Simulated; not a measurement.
Consider the redistribution: `[SiH3]OB(Cl)Cl` + `[NH2][Al]([SH])[CH2]F` → `FCB(Cl)O[SiH3]` + `[NH2][Al]([SH])[Cl]`.

Gas-phase electronic energies from the program, PBE0-D4/def2-TZVP geometries. CCSD(T)/CBS adds triple-zeta CCSD(T) − MP2 to the extrapolated MP2 energy (def2 sets, frozen cores). One conformer a species, not always the lowest.

`[SiH3]OB(Cl)Cl`:

Cartesian coordinates in Å:
```
Si -0.240 -1.049 -0.669
O -0.605 0.408 0.057
B 0.117 1.277 0.763
Cl 1.826 0.990 1.093
Cl -0.627 2.736 1.381
H 0.810 -0.840 -1.692
H -1.498 -1.510 -1.294
H 0.218 -2.011 0.361
```

`[NH2][Al]([SH])[CH2]F`:

Cartesian coordinates in Å:
```
N -0.198 1.163 -1.225
Al -0.002 0.276 0.281
S 0.070 1.276 2.228
C 0.162 -1.693 0.214
F 0.080 -2.110 -1.124
H -0.231 0.697 -2.119
H -0.293 2.158 -1.340
H -0.075 2.502 1.698
H 1.114 -2.059 0.616
H -0.628 -2.210 0.771
```

`FCB(Cl)O[SiH3]`:

Z-matrix (Å, degrees):
```
C
B 1 1.572
F 1 1.382 2 112.8
H 1 1.098 2 110.1 3 121.5
H 1 1.098 2 110.1 3 -121.5
O 2 1.332 1 122.8 3 -0.1
Cl 2 1.780 1 116.4 3 179.9
Si 6 1.666 2 133.8 1 -180.0
H 8 1.482 6 109.6 2 60.4
H 8 1.482 6 109.5 2 -60.9
H 8 1.479 6 105.9 2 179.8
```

`[NH2][Al]([SH])[Cl]`:

Z-matrix (Å, degrees):
```
N
Al 1 1.754
H 1 1.006 2 125.8
H 1 1.007 2 123.5 3 -180.0
S 2 2.173 1 123.5 3 -0.0
Cl 2 2.090 1 119.0 3 180.0
H 5 1.345 2 92.8 1 -0.1
```

| level | ΔE (kJ/mol) |
| --- | --- |
| HF/def2-TZVPP | -122.3 |
| CCSD/def2-TZVPP | -108.1 |

Problem. What does CCSD(T)/CBS give? (An estimate is asked.)

Solution. The program gave: -106.8 kJ/mol. The listed levels differ from it by -15.5, -1.3 kJ/mol.

Largest T1 diagnostic among the species: 0.012.

In def2-TZVPP, CCSD(T) changes the Hartree–Fock value by +17.3 kJ/mol (the triples alone add +3.1 kJ/mol) and MP2 changes it by +17.0 kJ/mol. From PBE to PBE0 (25 % exact exchange), in def2-TZVPP and without D4, ΔE moves by −8.3 kJ/mol.

CCSD(T)/CBS has its own doubt, a few kJ/mol and more with outer-core shells, so smaller differences from it don't rank the levels.

Wall-clock times of runs on species here (7 to 11 atoms): PBE0-D4/def2-TZVPP single point (4 runs), 2.9 to 4.8 s each; PBE0-D4/def2-TZVP relaxation (4 runs), 20 to 78 s each; PBE0-D4/def2-TZVP vibrational analysis (2 runs), 93 s to 1.7 min each; CCSD(T)/def2-TZVPP single point (4 runs), 36 s to 3.9 min each. They ran on 2 to 4 threads of Arm Neoverse N1 or Arm Neoverse V2 (where recorded). Some hosts were shared with other jobs. The program was a development build.
